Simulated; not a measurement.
A set of 12 reactions (redistribution), with CCSD(T)/CBS values in kJ/mol:

```csv
reaction,ΔE
`CN[SiH](N)O` + `N[SiH](O)F` → `CN[SiH2]O` + `N[Si](N)(O)F`,-2.5
`C=C[Si](C)(N)O` + `CCB(F)F` → `C[Si](C)(N)O` + `C=CCB(F)F`,-13.3
`[CH3][SbH][NH2]` + `N[SiH](F)S` → `[CH3][Sb]([NH2])[SH]` + `N[SiH2]F`,-1.5
`C[Si](N)(O)Br` + `CBC([SiH3])Cl` → `C[Si](N)(O)[SiH3]` + `CBC(Cl)Br`,177.7
`C[SiH2]N[SiH](O)O` + `C=C[SiH2][SiH](F)F` → `C[SiH](F)N[SiH](O)O` + `C=C[SiH2][SiH2]F`,-12.8
`C[SiH2]N[SiH](O)O` + `CO[SiH2]N` → `C[SiH2]N[SiH2]O` + `N[SiH2]OCO`,169.0
`O[SiH2][SnH2][SiH3]` + `B[SeH]` → `[BH2][SnH2][SiH3]` + `O[SiH2][SeH]`,53.4
`[OH][Hf]([OH])([F])[F]` + `[CH3][Sn]([OH])([F])[Cl]` → `[OH][Hf]([OH])([OH])[F]` + `[CH3][Sn]([F])([F])[Cl]`,25.2
`[NH2][Ge][NH2]` + `CNBCl` → `[NH2][Ge][Cl]` + `CNBN`,-67.4
`C[SiH]([SiH3])[SeH]` + `CB(F)BCl` → `CB([SiH3])BCl` + `C[SiH](F)[SeH]`,4.8
`F/C=N/[SiH3]` + `C[Si](N)(F)BO` → `O[SiH2]/N=C/F` + `B[Si](C)(N)F`,37.0
`O[SiH]1C=C1` + `F[SiH]` → `F[SiH]1C=C1` + `O[SiH]`,-13.3
```

Computed with an electronic-structure code on PBE0-D4/def2-TZVP structures; ΔE is electronic, products minus reactants. CBS: MP2 limit from def2 TZ/QZ plus the TZ coupled-cluster correction, frozen cores. This one scheme is used for every species. Double bonds are as drawn, so ΔE can hold a change between cis and trans. DFT in def2-TZVPP. B3LYP here is the variant with VWN-RPA as its local correlation; programs differ in this. def2 core potentials past Kr. For Br, Ge, Hf, Sb, Se, Sn outer-core shells are correlated without core-valence functions, which leaves a few kJ/mol of doubt a bond. Scalar relativity is left out up to krypton. One conformer a species, not always the lowest. Close contacts that the SMILES don't draw, and that count in the energies: Br···B 2.46 Å in `CBC(Cl)Br`.

Q: Give the mean, mean absolute and largest difference (level minus CCSD(T)/CBS, kJ/mol) for: PBE-D4, B3LYP-D4, ωB97X-V, ωB97M-V, r2SCAN, PBE0, B3LYP, HF/def2-TZVPP, MP2/def2-TZVPP, SCS-MP2/def2-TZVPP, CCSD/def2-TZVPP, HF/def2-QZVPP, MP2/def2-QZVPP, SCS-MP2/def2-QZVPP. (An estimate is asked.)

A: The calculation gave: 
| level | mean | mean absolute | largest |
| --- | --- | --- | --- |
| PBE-D4 | -1.2 | 7.6 | -24.3 |
| B3LYP-D4 | -0.9 | 3.1 | -11.0 |
| ωB97X-V | 0.0 | 2.8 | -8.8 |
| ωB97M-V | 0.3 | 3.1 | 7.5 |
| r2SCAN | -0.7 | 3.5 | 6.6 |
| PBE0 | -0.4 | 5.3 | -10.2 |
| B3LYP | -1.2 | 3.6 | -11.8 |
| HF/def2-TZVPP | 0.2 | 6.9 | 27.2 |
| MP2/def2-TZVPP | 1.3 | 1.5 | 4.6 |
| SCS-MP2/def2-TZVPP | 0.7 | 1.5 | 3.4 |
| CCSD/def2-TZVPP | 0.9 | 1.8 | 8.8 |
| HF/def2-QZVPP | -0.2 | 6.9 | 27.9 |
| MP2/def2-QZVPP | 0.7 | 2.1 | 6.1 |
| SCS-MP2/def2-QZVPP | 0.2 | 1.7 | 4.9 |

The largest T1 diagnostic in the set is 0.016, for `O[SiH]` (customary mark 0.02).

CCSD(T)/CBS is a level of theory with its own doubt, and the functionals carry their triple-zeta basis error, so these figures describe this set and don't rank the functionals.

Wall-clock times of runs on species here (3 to 15 atoms): PBE-D4/def2-TZVPP single point (47 runs), 0.4 to 18 s each on 2 to 4 threads, plus one NVIDIA H100 GPU for 8 of the runs; B3LYP-D4/def2-TZVPP single point (47 runs), 0.4 to 17 s each on 2 to 4 threads, plus one NVIDIA H100 GPU for 8 of the runs; B97M-V/def2-TZVPP single point (28 runs), 1.1 to 16 s each on 2 to 4 threads; CCSD(T)/def2-QZVPP single point (5 runs), 4.4 s to 3.2 min each on 2 to 4 threads, plus one NVIDIA H100 GPU for 2 of the runs; PBE0-D4/def2-TZVP relaxation (47 runs), 2.1 s to 5.4 min each on 2 to 4 threads, plus one NVIDIA H100 GPU for 11 of the runs; PBE0-D4/def2-TZVP vibrational analysis (27 runs), 3.7 s to 3.4 min each on 2 to 4 threads. They ran on various AMD EPYC, Arm Neoverse and Intel Xeon processors (where recorded). Some hosts and some GPUs were shared, so the times are rough. The program was a development build.
